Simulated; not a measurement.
Reactions of F3HOZr, SMILES `[OH][Zr]([F])([F])[F]`.

Calculated with an electronic-structure code (gas phase, PBE0-D4/def2-TZVP geometries, no zero-point term in ΔE). CCSD(T)/CBS adds triple-zeta CCSD(T) − MP2 to the extrapolated MP2 energy (def2 sets, frozen cores). This one scheme is used for every species. def2 core potentials past Kr. For Br, In, Zr outer-core shells are correlated without core-valence functions, which leaves a few kJ/mol of doubt a bond. Scalar relativity is left out up to krypton. Each species was taken in one conformer, which may not be the lowest.

Question: Order these by ΔE at CCSD(T)/CBS, lowest first. (Estimate.)
A. `[OH][Zr]([F])([F])[F]` + `C#C[SiH](C)OC` → `[CH3][Zr]([OH])([F])[F]` + `C#C[SiH](F)OC`
B. `[OH][Zr]([F])([F])[F]` + `CNC` → `C[N](C)[Zr]([F])([F])[F]` + H₂O
C. `[OH][Zr]([F])([F])[F]` + `N[SiH](O)Br` → `[OH][Zr]([F])([F])[Br]` + `N[SiH](O)F`
D. `[OH][Zr]([F])([F])[F]` + `NC1NCO1` → `[NH2][Zr]([OH])([F])[F]` + `FC1NCO1`
E. `[OH][Zr]([F])([F])[F]` + H₂S → `[F][Zr]([F])([F])[SH]` + H₂O
F. `[OH][Zr]([F])([F])[F]` + `CC[SiH2]Br` → `[F][Zr]([F])([F])[Br]` + `CC[SiH2]O`
G. `[OH][Zr]([F])([F])[F]` + `[NH2][In]([SH])[Br]` → `[OH][Zr]([F])([F])[SH]` + `[NH2][In]([F])[Br]`
H. `[OH][Zr]([F])([F])[F]` + `OCc1ccccc1` → `[F][Zr]([F])([F])[c]1ccccc1` + `OCO`

Answer: C (-43.0 kJ/mol), F (-13.5 kJ/mol), E (+44.2 kJ/mol), B (+58.0 kJ/mol), A (+68.7 kJ/mol), D (+110.4 kJ/mol), G (+121.9 kJ/mol), H (+192.9 kJ/mol).

Largest T1 diagnostic: 0.018, for `[F][Zr]([F])([F])[SH]`.

Wall times of runs on species here (3 to 16 atoms): PBE0-D4/def2-TZVP relaxation (24 runs), 0.6 to 55 s each on 2 to 4 threads, plus one NVIDIA H100 GPU for 5 of the runs; PBE0-D4/def2-TZVP vibrational analysis (22 runs), 0.8 s to 9 min each on 2 to 4 threads, plus one NVIDIA H100 GPU for 5 of the runs. They ran on various AMD EPYC, Arm Neoverse and Intel Xeon processors (where recorded). Some hosts and some GPUs were shared with other jobs. The program was a development build.
